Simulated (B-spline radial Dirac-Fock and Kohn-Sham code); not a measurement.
**Lr⁵⁺: non-radiative channels of the 4s vacancy**

System: the Lr⁵⁺ ion, configuration [Rn] 5f12.

The run's input, task.json:

```json
{"items": [{
  "Z": 103,
  "q": 5,
  "cfg": [[1, 0, 2], [2, 0, 2], [2, 1, 6], [3, 0, 2], [3, 1, 6], [3, 2, 10], [4, 0, 2], [4, 1, 6], [4, 2, 10], [4, 3, 14], [5, 0, 2], [5, 1, 6], [5, 2, 10], [5, 3, 12], [6, 0, 2], [6, 1, 6]],
  "A": 266,
  "rrms": 5.9465,
  "do": ["binding", "quiet", "decay"],
  "holes": ["K", "L1", "L2", "L3", "M1", "M2", "M3", "M4", "M5", "N1", "N2", "N3", "N4", "N5", "N6", "N7"]
}]}
```

Run with: `python xray_run.py task.json out`

The computed values come from a radial B-spline solver: independent-particle rates on relativistic LDA orbitals of the hole state (multipoles up to L = 3, Coulomb Auger matrix elements, transition energies from Dirac-Fock). Kinetic energies are configuration averages from the vacuum level; the two-hole energies are estimated from single-hole states.

| transition | kinetic energy (eV) | width (meV) | share (%) |
| --- | --- | --- | --- |
| N1-N3O1 | 34.23 | 748 | 5.6 |
| N1-N2O6 | 106.8 | 1160 | 8.7 |
| N1-N2P3 | 107.4 | 251 | 1.9 |
| N1-N2O7 | 109.9 | 1270 | 9.6 |
| N1-N3O2 | 125.2 | 958 | 7.2 |
| N1-N3O3 | 245.4 | 644 | 4.8 |
| N1-N4O1 | 364.9 | 350 | 2.6 |
| N1-N3O4 | 380.6 | 512 | 3.9 |
| N1-N3O5 | 398.9 | 632 | 4.8 |
| N1-N5O1 | 442.9 | 480 | 3.6 |
| N1-N6N7 | – | 336 | 2.5 |
| N1-N7N7 | – | 300 | 2.3 |
| N1-N6O1 | – | 420 | 3.2 |
| N1-N7O1 | – | 539 | 4.1 |
| N1-N6O3 | – | 324 | 2.4 |
| N1-N7O3 | – | 313 | 2.4 |

A dash stands for an energy that rests on an unreliable hole state.

Coster-Kronig rates are the weakest part of this model and often come out 1.5 to 2.5 times too large. The listed channels hold 70 % of the non-radiative rate. Summed by principal shells, of 13.3 eV in all: NNO 74.9 %, NNP 11.4 %, NNN 8.6 %, NOO 4.3 %, NOP 0.8 %.
